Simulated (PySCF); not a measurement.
A TDDFT job was run through a driver script with this input:

```
{"job": {"kind": "uv", "xc": "wB97X-D", "basis": "def2-SVPD", "ip": true, "dynamic": true}, "charge": 0, "multiplicity": 1}
C     -1.554540    -0.834444     0.509138
C     -1.717992     0.662007     0.288369
C     -0.558971     1.303428    -0.476572
Al     1.253581     1.203423     0.329610
As     2.057606    -1.198748    -0.420439
H     -2.435069    -1.277391     1.000260
H     -1.410393    -1.367090    -0.447143
H     -0.683815    -1.051109     1.151383
H     -1.828679     1.152900     1.271215
H     -2.672778     0.839427    -0.239817
H     -0.515928     0.897577    -1.506238
H     -0.759463     2.382589    -0.618748
H      1.421807     0.963644     1.908412
H      2.450661     1.938572    -0.448860
H      1.931791    -1.575944    -1.879266
H      3.519201    -1.550512    -0.263446
H      1.487383    -2.476042     0.151674
```

Method: TDDFT wB97X-D/def2-SVPD, vertical, gas phase, core orbitals frozen in the response (PySCF). Job line and output are in the format of a driver script around the code.

Give the output.

```
coarse grid: 58888 points
cycle   1  E = -2599.3728888495  dE = -7.386e-01  |g| = 3.765e-01  |ddm| = 4.860e+00
cycle   2  E = -2599.3968079431  dE = -2.392e-02  |g| = 2.927e-01  |ddm| = 9.741e-01
cycle   3  E = -2599.4136283972  dE = -1.682e-02  |g| = 3.296e-02  |ddm| = 4.599e-01
cycle   4  E = -2599.4140129853  dE = -3.846e-04  |g| = 9.095e-03  |ddm| = 1.065e-01
cycle   5  E = -2599.4140414091  dE = -2.842e-05  |g| = 3.494e-03  |ddm| = 2.518e-02
cycle   6  E = -2599.4140448761  dE = -3.467e-06  |g| = 7.061e-04  |ddm| = 7.181e-03
final grid: 123056 points
cycle   7  E = -2599.4139201455  dE = -1.647e-06  |g| = 4.855e-04  |ddm| = 1.010e-02
cycle   8  E = -2599.4139202090  dE = -6.349e-08  |g| = 3.088e-04  |ddm| = 1.715e-03
cycle   9  E = -2599.4139202336  dE = -2.459e-08  |g| = 7.282e-05  |ddm| = 5.011e-04
cycle  10  E = -2599.4139202358  dE = -2.181e-09  |g| = 1.751e-05  |ddm| = 2.151e-04
cycle  11  E = -2599.4139202359  dE = -1.523e-10  |g| = 4.854e-06  |ddm| = 5.349e-05
converged SCF energy = -2599.4139202359

Static polarisability (au): isotropic 103.302, principal 90.591 104.229 115.086

Singlet excitations
state   eV       nm        f      main configurations
  1   6.2128    199.6   0.01815   H->L 0.67, H->L+3 0.14
  2   6.5787    188.5   0.00687   H-1->L 0.44, H->L+2 0.35
  3   6.6280    187.1   0.04717   H->L+1 0.81
  4   6.6598    186.2   0.00517   H->L+2 0.57, H-1->L 0.28
  5   7.0395    176.1   0.02134   H->L+3 0.58, H->L 0.20
  6   7.0649    175.5   0.00567   H-1->L+2 0.58, H-1->L+1 0.13, H-2->L 0.09
  7   7.2081    172.0   0.00481   H-1->L+1 0.47, H-2->L 0.17, H-1->L+2 0.11
  8   7.3090    169.6   0.05775   H-2->L+1 0.45, H-2->L 0.14, H-1->L+2 0.14
  9   7.3714    168.2   0.01622   H-2->L+2 0.74
 10   7.5161    165.0   0.15494   H-1->L+3 0.61, H-1->L 0.10, H-1->L+1 0.08

Triplet excitations (Tamm-Dancoff, eV): 5.9900 6.2499 6.2621 6.4483
Vertical ionisation energy (delta-SCF) = 8.9850 eV
```

One conformer (not necessarily the lowest) at the PBE0-D3(BJ)/def2-SVP geometry, without solvent, vibrations or thermal averaging. Relativistic effects, spin–orbit coupling among them, are left out although an element past zinc is present.

The SCF starts on a coarse grid; the energy jumps when the final grid takes over, and dE counts afresh there. H and L stand for HOMO and LUMO.

All these states lie below the vertical ionisation energy of 8.99 eV (ΔSCF).

Conformer computed: `[CH3:1][CH2:2][CH2:3][AlH2-:4][AsH3+:5]`: C1–C2–C3–Al4 -61°, C2–C3–Al4–As5 83°.

wB97X-D is run here without its empirical dispersion term; that term would change no orbital, density or response property at a fixed geometry.

Cost: the TDDFT wB97X-D/def2-SVPD run behind this (17 atoms in its input) took 2.6 min of wall time on one thread of Arm Neoverse V2, with a peak memory of 0.99 GiB. The host was shared with other jobs, which can slow a run.
